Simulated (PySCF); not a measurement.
**Frontier levels across methods**

Species: C₄H₅BCl₂.
Structure used (PBE0-D3(BJ)/def2-SVP), in Å, numbered top down from 1:
```
atom  x, y, z in Å
C1    -2.0551    0.2375    0.1683
C2    -0.9901   -0.8321    0.4010
C3     0.3711   -0.3585    0.2214
C4     1.5089    0.0568    0.0677
B5     2.9147    0.5597   -0.1184
Cl6    3.2284    2.2650   -0.3727
Cl7    4.2707   -0.5516   -0.0856
H8    -1.9252    1.0801    0.8627
H9    -1.9981    0.6336   -0.8558
H10   -3.0598   -0.1828    0.3197
H11   -1.1487   -1.6909   -0.2746
H12   -1.0735   -1.2435    1.4225
```

Basis pcSseg-1 throughout (PySCF), one geometry. Isolated species at its PBE0-D3(BJ)/def2-SVP geometry, gas phase.

How do the orbital energies, the gap and the dipole change with the method?

```json
{"method": "B97-D", "kind": "GGA", "HOMO (eV)": "-6.76", "LUMO (eV)": "-2.69", "gap (eV)": "4.07", "μ (D)": "3.34", "SCF cycles": "15"}
{"method": "PBE", "kind": "GGA", "HOMO (eV)": "-6.79", "LUMO (eV)": "-2.83", "gap (eV)": "3.96", "μ (D)": "3.33", "SCF cycles": "15"}
{"method": "KT2", "kind": "GGA", "HOMO (eV)": "-6.84", "LUMO (eV)": "-2.84", "gap (eV)": "3.99", "μ (D)": "3.38", "SCF cycles": "15"}
{"method": "PBE0", "kind": "global hybrid", "HOMO (eV)": "-8.07", "LUMO (eV)": "-2.04", "gap (eV)": "6.03", "μ (D)": "3.43", "SCF cycles": "14"}
{"method": "mPW1PW91", "kind": "global hybrid", "HOMO (eV)": "-8.09", "LUMO (eV)": "-2.06", "gap (eV)": "6.04", "μ (D)": "3.44", "SCF cycles": "13"}
{"method": "BHandHLYP", "kind": "global hybrid", "HOMO (eV)": "-9.14", "LUMO (eV)": "-1.00", "gap (eV)": "8.14", "μ (D)": "3.43", "SCF cycles": "13"}
{"method": "CAM-B3LYP", "kind": "range-separated hybrid", "HOMO (eV)": "-9.38", "LUMO (eV)": "-0.92", "gap (eV)": "8.47", "μ (D)": "3.34", "SCF cycles": "13"}
{"method": "wB97X-D", "kind": "range-separated hybrid", "HOMO (eV)": "-9.94", "LUMO (eV)": "-0.31", "gap (eV)": "9.63", "μ (D)": "3.47", "SCF cycles": "13"}
```

The HOMO spans 3.19 eV, from B97-D down to wB97X-D, and the gap runs from 3.96 eV (PBE) to 9.63 eV (wB97X-D). Over the methods B97-D (0 %), PBE (0 %), KT2 (0 %), PBE0 (25 %), mPW1PW91 (25 %), BHandHLYP (50 %), a straight line through the gap against the share of exact exchange rises by 0.82 eV for each 10 % (correlation coefficient 1.000). The dipole ranges from 3.33 D (PBE) to 3.47 D (wB97X-D). This basis has no diffuse functions.

The vertical ΔSCF ionisation energy at B3LYP/def2-SVPD is 9.90 eV; −ε(HOMO) comes closest to it with wB97X-D (9.94 eV).

Cost: 9 timed runs behind this (inputs of 12 atoms) took 21 s to 4.4 min of wall time each (median 30 s), on one thread of Arm Neoverse N1. For example: mPW1PW91/pcSseg-1 NMR shielding, 21 s; PBE0/pcSseg-1 NMR shielding, 22 s; wB97X-D/pcSseg-1 NMR shielding, 29 s; B97-D/pcSseg-1 NMR shielding, 30 s; CAM-B3LYP/pcSseg-1 NMR shielding, 30 s; TDDFT B3LYP/def2-SVPD, 4.4 min. The times give a sense of scale, and aren't a controlled comparison. The hosts were shared, so the times are rough.
